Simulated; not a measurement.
Species: Mc. Configuration: [Rn] 5f14 6d10 7s1 7p3 6f1 (a chosen configuration; the ground configuration is not known). Calculated with a radial shooting solver on a logarithmic mesh with Libxc functionals: scalar-relativistic Kohn-Sham, RPBE, spin-unpolarised, spherical densities, point nucleus.

Unscreened Slater integrals over Kohn-Sham orbitals (cm^-1). Empty in this configuration: 7d.

F0(6f,6f): 12064
F2(6f,6f): 6846.6
F4(6f,6f): 4631.6
F6(6f,6f): 3453.8
F0(6f,7p): 15041
F2(6f,7p): 1119.2
G2(6f,7p): 196.07
G4(6f,7p): 125.60
F0(6f,7s): 15060
G3(6f,7s): 47.020
F0(6f,6d): 15065
F2(6f,6d): 309.54
F4(6f,6d): 39.018
G1(6f,6d): 33.565
G3(6f,6d): 19.661
G5(6f,6d): 13.639
F0(6f,7d): 14775
F2(6f,7d): 3748.6
F4(6f,7d): 1747.8
G1(6f,7d): 2724.8
G3(6f,7d): 1555.6
G5(6f,7d): 1062.8
F0(7p,7p): 67550
F2(7p,7p): 36881
F0(7p,7s): 77983
G1(7p,7s): 37254
F0(7p,6d): 82371
F2(7p,6d): 28491
G1(7p,6d): 12129
G3(7p,6d): 9911.2
F0(7p,7d): 39792
F2(7p,7d): 14291
G1(7p,7d): 11671
G3(7p,7d): 7331.5
F0(7s,7s): 99464
F0(7s,6d): 111860
G2(7s,6d): 38244
F0(7s,7d): 41115
G2(7s,7d): 1993.6
F0(6d,6d): 136270
F2(6d,6d): 73256
F4(6d,6d): 49576
F0(6d,7d): 41727
F2(6d,7d): 5923.9
F4(6d,7d): 2096.3
G0(6d,7d): 913.81
G2(6d,7d): 1182.8
G4(6d,7d): 983.41
F0(7d,7d): 31617
F2(7d,7d): 16288
F4(7d,7d): 10595

Derived for the open shells (J is the average intra-shell exchange parameter used in DFT+U). 7p: J = F2/5 = 7376 cm^-1. 6f: F4/F2 = 0.676, F6/F2 = 0.504, J = (286 F2 + 195 F4 + 250 F6)/6435 = 578.8 cm^-1.

Time and hardware: the calculation behind this took 0.3 s of wall time on one thread (processor not recorded).
